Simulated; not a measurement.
# Reading a saddle point

A first-order saddle point of CH6GaNO, singlet, PBE0-D4/def2-TZVP, with one imaginary mode of 748i cm⁻¹:

Ga1  (-1.366, -0.449, 0.787)
O2  (0.470, -0.578, -0.082)
C3  (1.495, 0.390, 0.015)
N4  (-1.706, -0.163, -0.901)
H5  (-0.268, -0.380, -0.891)
H6  (-1.352, -0.619, 2.311)
H7  (1.940, 0.349, 1.012)
H8  (2.275, 0.177, -0.721)
H9  (1.110, 1.400, -0.162)
H10  (-2.599, -0.126, -1.368)
(Å)

Basis: def2-TZVPP and def2-QZVPP; cores frozen in the correlated methods. Filled d shells of the heavier atoms are correlated. The def2 sets are not built for correlating such inner shells, so the correlated values are less sure here. Extrapolation: Hartree–Fock as exp(−7.88 √X), correlation as X^−2.97.

(1) Which contacts change along the imaginary mode, and what lies on either side? (Judge from chemistry; the calculation decides.)

(2) Which side is lower, and how far does the saddle lie above each? (Judge from chemistry; the value comes from the calculation.)

The T1 diagnostic stays at or below 0.018.

Answers

(1) By the calculation: The step is CH₆GaNO ([CH3][O][GaH][NH2]) → GaNH₂ ([NH][GaH]) + CH₄O ([CH3][OH]) (still joined by a long Ga–O bond), with the molecules in contact on both sides. Shortening one way: O2–H5; lengthening the same way: Ga1–O2, N4–H5.
| pair | one side (Å) | saddle (Å) | other side (Å) |
| --- | --- | --- | --- |
| O2–H5 | 3.14 | 1.11 | 1.00 |
| Ga1–O2 | 1.78 | 2.04 | 2.12 |
| N4–H5 | 1.01 | 1.45 | 1.81 |

(2) The calculation gives: The side with Ga1–O2, N4–H5 short is lower by 2.142 eV; the saddle lies 2.267 eV above it and 0.125 eV above the other (CCSD(T) at an estimated basis limit (MP2 extrapolated from triple and quadruple zeta, plus CCSD(T) − MP2 in triple zeta); electronic energies).

Labels in which every atom is bracketed show which atoms are joined, not bond orders.

For scale, one of the runs: CCSD(T)/def2-TZVPP, 225 basis functions (an equivalent command: `dft run in.yaml --threads 4`). Time: 70 s of wall clock on 4 CPU threads; the host was shared. Peak host memory: 3.8 GiB.
